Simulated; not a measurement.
Species: Mo4+. Configuration: [Ar] 3d10 4s1 4p6 4d2 5p1 (not the ground configuration). Calculated with a radial shooting solver on a logarithmic mesh with Libxc functionals: scalar-relativistic Kohn-Sham, PBE, spin-polarised, spherical densities, point nucleus; open shells are filled with parallel spins first (spin-orbit coupling, left out, can overturn this in heavy ions).

Unscreened Slater integrals over Kohn-Sham orbitals (eV). They are taken over the spin-up orbitals.

| integral | value |
|---|---|
| F0(5p,5p) | 8.9562 |
| F2(5p,5p) | 4.8708 |
| F0(5p,4d) | 10.813 |
| F2(5p,4d) | 3.7778 |
| G1(5p,4d) | 1.4342 |
| G3(5p,4d) | 1.3208 |
| F0(5p,4p) | 11.172 |
| F2(5p,4p) | 3.1921 |
| G0(5p,4p) | 0.69048 |
| G2(5p,4p) | 0.91782 |
| F0(5p,4s) | 11.302 |
| G1(5p,4s) | 0.98970 |
| F0(4d,4d) | 17.014 |
| F2(4d,4d) | 8.7507 |
| F4(4d,4d) | 5.8133 |
| F0(4d,4p) | 18.647 |
| F2(4d,4p) | 9.4341 |
| G1(4d,4p) | 11.851 |
| G3(4d,4p) | 7.3242 |
| F0(4d,4s) | 19.226 |
| G2(4d,4s) | 8.7407 |
| F0(4p,4p) | 20.923 |
| F2(4p,4p) | 11.092 |
| F0(4p,4s) | 21.780 |
| G1(4p,4s) | 14.860 |
| F0(4s,4s) | 22.773 |

Derived for the open shells (J is the average intra-shell exchange parameter used in DFT+U). 4d: Racah B = F2/49 - 5 F4/441 = 0.1127 eV, C = 35 F4/441 = 0.4614 eV, C/B = 4.09, F4/F2 = 0.664, J = (F2 + F4)/14 = 1.040 eV. 5p: J = F2/5 = 0.9742 eV.

The run behind this took 0.26 s of wall time on one thread (processor not recorded).
